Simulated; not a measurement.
A CCSD(T) single point on C3H9ClOSi (`CC(C)O[SiH2]Cl`).

```yaml
crystal:
  periodic: [false, false, false]
  atoms:
    - {symbol: C, position_ang: [0.405434, 0.836037, -1.374144]}
    - {symbol: C, position_ang: [0.459059, 0.040931, -0.088029]}
    - {symbol: C, position_ang: [1.457802, -1.092923, -0.140209]}
    - {symbol: O, position_ang: [-0.832903, -0.518031, 0.167615]}
    - {symbol: Si, position_ang: [-1.840267, -0.002681, 1.331349]}
    - {symbol: Cl, position_ang: [-2.536922, 1.899209, 0.951121]}
    - {symbol: H, position_ang: [0.121741, 0.184760, -2.204266]}
    - {symbol: H, position_ang: [1.382341, 1.272944, -1.593635]}
    - {symbol: H, position_ang: [-0.326363, 1.641990, -1.301616]}
    - {symbol: H, position_ang: [0.727782, 0.714981, 0.738706]}
    - {symbol: H, position_ang: [2.462386, -0.709763, -0.332647]}
    - {symbol: H, position_ang: [1.471516, -1.641657, 0.803219]}
    - {symbol: H, position_ang: [1.192074, -1.788566, -0.939702]}
    - {symbol: H, position_ang: [-1.149199, 0.083595, 2.640591]}
    - {symbol: H, position_ang: [-2.994480, -0.920854, 1.341648]}
basis:
  gaussian: {orbitals: def2-TZVPP}
correlation: {method: ccsd_t}
```

```sh
$ dft run in.yaml --threads 2 --pin off --events-out ev --progress --plain --max-ram 22528MiB --backend cuda --devices 0, --max-vram 18GiB
```

The program prints (abridged):

```
Functional definition: HF
1949 factors; integrals over basis functions are off by at most 1.1e-3 eV
mean field evaluation 1: about -25637.5666 eV, gradient 4.3e1 eV
mean field evaluation 2: about -25637.9185 eV, gradient 4.3e1 eV
mean field evaluation 4: about -25642.4470 eV, gradient 5.5e0 eV
mean field evaluation 8: about -25642.5348 eV, gradient 2.9e-1 eV
mean field -25642.53514206 eV, -942.3457853362 hartree, gradient 3.7e-6 eV, S^2 0.000000; 0 other end points of the search recorded, 0 dependent functions left out
14 core orbitals not correlated: weight in the atoms' cores, before any rotation towards them, 1.000 or more for the frozen orbitals, at most 0.000 for the correlated occupied ones
reference -25642.53514206 eV, -942.3457853362 hartree; 19, 19 occupied and 301, 301 virtual orbitals, 1949 factors
second order -29.18747360 eV of doubles, -0.00000000 eV of singles
cycle   1  -30.11545598 eV  change   -9.3e-1 eV  update   1.1e-1
cycle   2  -30.81065846 eV  change   -7.0e-1 eV  update   3.1e-2
cycle   3  -30.95410538 eV  change   -1.4e-1 eV  update   1.5e-2
cycle   4  -30.94479361 eV  change    9.3e-3 eV  update   3.3e-3
cycle   5  -30.94360709 eV  change    1.2e-3 eV  update   1.5e-3
cycle   6  -30.94412115 eV  change   -5.1e-4 eV  update   4.4e-4
cycle   7  -30.94391841 eV  change    2.0e-4 eV  update   1.8e-4
cycle   8  -30.94389170 eV  change    2.7e-5 eV  update   5.2e-5
cycle   9  -30.94390680 eV  change   -1.5e-5 eV  update   1.8e-5
perturbative correction -1.20082315 eV, -0.0441294369 hartree
Total energy: -25674.67987201 eV, -943.5270823734 hartree
```

It took 14 s on 2 threads of an AMD EPYC 7R13 on a shared host and a share of an NVIDIA H100 80 GB, with 0.87 GiB of host memory at the peak.

MP2 recovers 90.8 % of the CCSD(T) correlation energy and the triples give 3.7 %; T1 = 0.0102.
